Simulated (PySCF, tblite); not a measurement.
Isomers of C6H15OPSi. All values are computed: GFN2-xTB (tblite) harmonic vibrations without scaling, gas phase. Against measured fundamentals such values can be off by several per cent, at times by over 20. Modes of hydrogen on phosphorus and silicon can be 10 to 20 % off. One conformer each.

Electronic energies: PBE0/pcSseg-1 single points on the GFN2-xTB geometries (PySCF, gas phase).

```csv
SMILES,"electronic energy, lowest = 0 (kJ/mol)"
C[Si]1(C)CC[PH](=O)CC1,6.4
C[Si@H]1CC[P@@](C)(=O)CC1,0.0
C[SiH](C)P1CCOCC1,112.4
C[C@@H]1CCC[P@H](=O)[C@@H]1[SiH3],110.0
COC1CCP([SiH3])CC1,184.7
CCP1(=O)CC[SiH2]CC1,46.1
CC(=O)CP(C)[SiH](C)C,79.9
```

Problem. How do GFN2-xTB zero-point energies change the relative energies?

Solution. 
```json
{"SMILES": "C[Si@H]1CC[P@@](C)(=O)CC1", "ZPE (kJ/mol)": "516.8", "of it from modes above 1550 cm⁻¹": "263.2", "electronic (kJ/mol)": "0.0", "with ZPE, lowest = 0 (kJ/mol)": "0.0", "lowest mode (cm⁻¹)": "56", "rings": "1"}
{"SMILES": "C[Si]1(C)CC[PH](=O)CC1", "ZPE (kJ/mol)": "519.8", "of it from modes above 1550 cm⁻¹": "264.1", "electronic (kJ/mol)": "6.4", "with ZPE, lowest = 0 (kJ/mol)": "9.3", "lowest mode (cm⁻¹)": "48", "rings": "1"}
{"SMILES": "CCP1(=O)CC[SiH2]CC1", "ZPE (kJ/mol)": "515.3", "of it from modes above 1550 cm⁻¹": "257.7", "electronic (kJ/mol)": "46.1", "with ZPE, lowest = 0 (kJ/mol)": "44.5", "lowest mode (cm⁻¹)": "54", "rings": "1"}
{"SMILES": "CC(=O)CP(C)[SiH](C)C", "ZPE (kJ/mol)": "507.4", "of it from modes above 1550 cm⁻¹": "275.9", "electronic (kJ/mol)": "79.9", "with ZPE, lowest = 0 (kJ/mol)": "70.5", "lowest mode (cm⁻¹)": "30", "rings": "0"}
{"SMILES": "C[C@@H]1CCC[P@H](=O)[C@@H]1[SiH3]", "ZPE (kJ/mol)": "511.7", "of it from modes above 1550 cm⁻¹": "249.5", "electronic (kJ/mol)": "110.0", "with ZPE, lowest = 0 (kJ/mol)": "104.8", "lowest mode (cm⁻¹)": "96", "rings": "1"}
{"SMILES": "C[SiH](C)P1CCOCC1", "ZPE (kJ/mol)": "518.2", "of it from modes above 1550 cm⁻¹": "262.0", "electronic (kJ/mol)": "112.4", "with ZPE, lowest = 0 (kJ/mol)": "113.8", "lowest mode (cm⁻¹)": "24", "rings": "1"}
{"SMILES": "COC1CCP([SiH3])CC1", "ZPE (kJ/mol)": "511.2", "of it from modes above 1550 cm⁻¹": "251.5", "electronic (kJ/mol)": "184.7", "with ZPE, lowest = 0 (kJ/mol)": "179.1", "lowest mode (cm⁻¹)": "52", "rings": "1"}
```

The zero-point energies span 12.4 kJ/mol, from `CC(=O)CP(C)[SiH](C)C` to `C[Si]1(C)CC[PH](=O)CC1`. The order is unchanged.

Problem. And how do the electronic energies of GFN2-xTB itself compare?

Solution. `C[Si@H]1CC[P@@](C)(=O)CC1` 55.0; `C[Si]1(C)CC[PH](=O)CC1` 80.2; `CCP1(=O)CC[SiH2]CC1` 38.1; `CC(=O)CP(C)[SiH](C)C` 246.1; `C[C@@H]1CCC[P@H](=O)[C@@H]1[SiH3]` 0.0; `C[SiH](C)P1CCOCC1` 226.8; `COC1CCP([SiH3])CC1` 183.2 kJ/mol, lowest = 0. Against the energies above, taken from the same isomer `C[Si@H]1CC[P@@](C)(=O)CC1`, the largest difference is 165.0 kJ/mol.

Problem. What do entropy and thermal enthalpy add at 298.15 K and 1 bar (rigid rotor, harmonic oscillator, one conformer each)?

Solution. 
```
                           SMILES  point group  symmetry number  S (J/(mol K))  H − H(0) (kJ/mol)  ZPE + H − H(0) − TS (kJ/mol)
        C[Si@H]1CC[P@@](C)(=O)CC1           Cs                1          446.9              34.70                         418.3
           C[Si]1(C)CC[PH](=O)CC1           Cs                1          458.0              35.40                         418.6
              CCP1(=O)CC[SiH2]CC1           Cs                1          438.4              33.32                         417.9
             CC(=O)CP(C)[SiH](C)C           C1                1          506.1              40.90                         397.4
C[C@@H]1CCC[P@H](=O)[C@@H]1[SiH3]           C1                1          422.2              31.69                         417.5
               COC1CCP([SiH3])CC1           C1                1          448.4              33.86                         411.4
```

Not tabulated: `C[SiH](C)P1CCOCC1` (lowest mode only 24 cm⁻¹).

Wall times with 24 atoms in the input, where recorded: PBE0/pcSseg-1 NMR shielding in PySCF (7 runs), 59 s to 3.6 min each. They ran on one thread of Arm Neoverse V1 or Arm Neoverse V2 (where recorded). Some hosts were shared with other jobs, which can slow a run.
